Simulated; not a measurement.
A structure relaxed at PBE0-D4/def2-SVP, charge 0, singlet:

| atom | x (Å) | y (Å) | z (Å) |
| --- | --- | --- | --- |
| In1 | -0.644 | 0.989 | -0.547 |
| C2 | -1.453 | 2.671 | 0.547 |
| C3 | -1.594 | 2.382 | 2.036 |
| H4 | -2.408 | 2.976 | 0.091 |
| H5 | -0.748 | 3.501 | 0.368 |
| H6 | -1.895 | 3.284 | 2.596 |
| H7 | -2.354 | 1.610 | 2.233 |
| H8 | -0.653 | 2.014 | 2.471 |
| C9 | -0.563 | 0.085 | -2.520 |
| C10 | -1.404 | -1.183 | -2.639 |
| H11 | 0.501 | -0.132 | -2.711 |
| H12 | -0.874 | 0.838 | -3.261 |
| H13 | -1.315 | -1.635 | -3.642 |
| H14 | -1.097 | -1.954 | -1.913 |
| H15 | -2.477 | -0.990 | -2.472 |
| O16 | 0.376 | -0.100 | 0.831 |
| C17 | 1.211 | -1.182 | 0.549 |
| C18 | 1.276 | -2.080 | 1.776 |
| C19 | 2.597 | -0.701 | 0.133 |
| H20 | 0.809 | -1.795 | -0.291 |
| H21 | 1.687 | -1.515 | 2.628 |
| H22 | 1.907 | -2.966 | 1.604 |
| H23 | 0.266 | -2.416 | 2.052 |
| H24 | 2.536 | -0.083 | -0.779 |
| H25 | 3.032 | -0.080 | 0.933 |
| H26 | 3.282 | -1.538 | -0.072 |

Q: Give its formula, name or SMILES.

A: InEt2(OiPr) (C7H17InO).

Q: Summarise the bond lengths by kind (pairs closer than 1.2 times the sum of covalent radii, bridged metal pairs left out).

A: 4 × C–C 1.52 to 1.53 Å; 2 × C–In 2.16 to 2.17 Å; 1 × C–O 1.40 Å; 1 × In–O 2.03 Å; 17 × C–H 1.10 to 1.12 Å.

In the def2 sets In takes a core potential; there is no spin–orbit coupling.

The PBE0-D4/def2-SVP relaxation behind this (26 atoms in its input) took 61 s (wall time) on 4 threads of Arm Neoverse V1. Launch command: `dft run in.yaml --threads 4 --pin off --events-out ev --progress --plain --max-ram 6963MiB`. The host was shared with other jobs. The program was a development build.
